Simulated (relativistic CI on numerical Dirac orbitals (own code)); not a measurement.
Method of calculation: Dirac-Coulomb-Breit CI, separate exchange-only KLI orbitals for each configuration, model QED (radiative potential, 1s self-energy scaled to tabulated hydrogen-like ionisation energies), unscaled Slater integrals (own radial code, finite nucleus).

Configurations in the expansion (outside the closed core 1s2): 2s2.2p5, 2s.2p6, 2s2.2p4.3s, 2s2.2p4.3p, 2p6.3s, 2s2.2p4.3d, 2p6.3p, 2p6.3d, 2s.2p5.3s, 2s.2p5.3p, 2s.2p5.3d, 2s2.2p4.4s, 2s2.2p4.4p, 2s2.2p4.4d, 2s2.2p4.4f, 2s2.2p3.3s2, 2s2.2p3.3s.3p, 2s2.2p4.5s, 2s2.2p3.3s.3d, 2s2.2p4.5p, 2s2.2p3.3p2, 2s2.2p4.5d, 2s2.2p4.5f, 2s2.2p4.5g, 2s.2p5.4s, 2s2.2p3.3p.3d, 2s.2p5.4p, 2s.2p5.4d, 2s.2p4.3s2, 2s.2p5.4f, 2s2.2p3.3d2, 2s.2p4.3s.3p, 2s.2p4.3s.3d, 2s.2p4.3p2, 2s.2p4.3p.3d, 2s.2p5.5s. Levels of other configurations are missing.

At this charge energies of transitions that change n are usually good to better than 1 %, and those within a shell (Δn = 0) to a few per cent.

Outline of the computed level scheme of Th LXXXII. Lowest level of each configuration: 2s2.2p5 2P°_3/2 at 0.0 eV; 2s.2p6 2S_1/2 at 4175.7 eV; 2s2.2p4.3s 4P_5/2 at 12506.9 eV; 2s2.2p4.3p 4P°_3/2 at 12696.9 eV; 2s2.2p4.3d 2F_7/2 at 13884.2 eV; 2s.2p5.3s 4P°_5/2 at 16609.4 eV; 2s.2p5.3p 2D_5/2 at 16805.2 eV.

Some strong electric-dipole decays among the lowest 45 levels: 2s2.2p4.3d 2P_3/2 → 2s2.2p5 2P°_3/2 (4.5e+15 s⁻¹); 2s2.2p4.3d 2D_5/2 → 2s2.2p5 2P°_3/2 (3.9e+15 s⁻¹); 2s2.2p4.3d 2D_5/2 → 2s2.2p5 2P°_3/2 (2.3e+15 s⁻¹); 2s2.2p4.3d 2P_1/2 → 2s2.2p5 2P°_3/2 (1.7e+15 s⁻¹); 2s.2p5.3p 2P_1/2 → 2s2.2p5 2P°_3/2 (1.2e+15 s⁻¹); 2s.2p5.3p 2D_5/2 → 2s2.2p5 2P°_3/2 (1.2e+15 s⁻¹); 2s2.2p4.3d 4P_1/2 → 2s2.2p5 2P°_3/2 (9.3e+14 s⁻¹); 2s.2p5.3p 2D_3/2 → 2s2.2p5 2P°_3/2 (7.4e+14 s⁻¹).

LS names give the leading component of a level, which can be under half, so a name can repeat, a term be missing and a line seem to break the LS rules.

The run behind this took 2.5 s of wall time on one thread (processor not recorded).
